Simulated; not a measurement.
Reactions of CH6FNO2Si, SMILES `OC(O)(F)N[SiH3]`.

Gas-phase electronic energies from the program, PBE0-D4/def2-TZVP geometries. CBS: MP2 limit from def2 TZ/QZ plus the TZ coupled-cluster correction, frozen cores. This one scheme is used for every species, atoms too. DFT in def2-TZVPP. Open shells (•) are unrestricted, without spin–orbit coupling. Spin–orbit coupling would lower the free atoms: a little for C, F, O, Si. One conformer a species, not always the lowest.

```tsv
reaction	r2SCAN-D4 (kJ/mol)	ωB97X-V (kJ/mol)	B2PLYP (kJ/mol)	CCSD(T)/CBS(def2) (kJ/mol)
`OC(O)(F)N[SiH3]` → `NC(O)(F)O[SiH3]`	-40	-40	-41	-40
`OC(O)(F)N[SiH3]` + `NN[SiH3]` → `NN([SiH3])[SiH3]` + `NC(O)(O)F`	-13	-11	-12	-14
`OC(O)(F)N[SiH3]` + `OCF` → `FCO[SiH3]` + `NC(O)(O)F`	-40	-40	-43	-39
`OC(O)(F)N[SiH3]` → `NC(O)(O)F` + `[SiH2]`	295	287	272	277
`OC(O)(F)N[SiH3]` + `[SiH3]C#CS` → `[SiH3]C#CS[SiH3]` + `NC(O)(O)F`	-23	-17	-19	-20
`OC(O)(F)N[SiH3]` → `NC(O)(O)[SiH2]F`	-61	-59	-69	-73
`OC(O)(F)N[SiH3]` → `NC(O)(F)[SiH2]O`	-32	-28	-35	-36
`OC(O)(F)N[SiH3]` + H–F → `OC(F)(F)N[SiH3]` + H₂O	-6	-4	-4	2
`OC(O)(F)N[SiH3]` → C• + F• + 6 H• + N• + 2 O• + Si•	4359	4386	4301	4367
`OC(O)(F)N[SiH3]` + HCl → `OC(O)(F)Cl` + `N[SiH3]`	42	48	44	48
```

Largest T1 diagnostic: 0.014, for `[SiH2]`.

Wall times of runs on species here (2 to 12 atoms): PBE0-D4/def2-TZVPP single point (18 runs), 0.15 to 8.5 s each; CCSD(T)/def2-TZVPP single point (18 runs), 0.25 s to 8.2 min each. They ran on 2 to 4 threads of various AMD EPYC, Arm Neoverse and Intel Xeon processors (where recorded). Some hosts were shared with other jobs. The program was a development build.
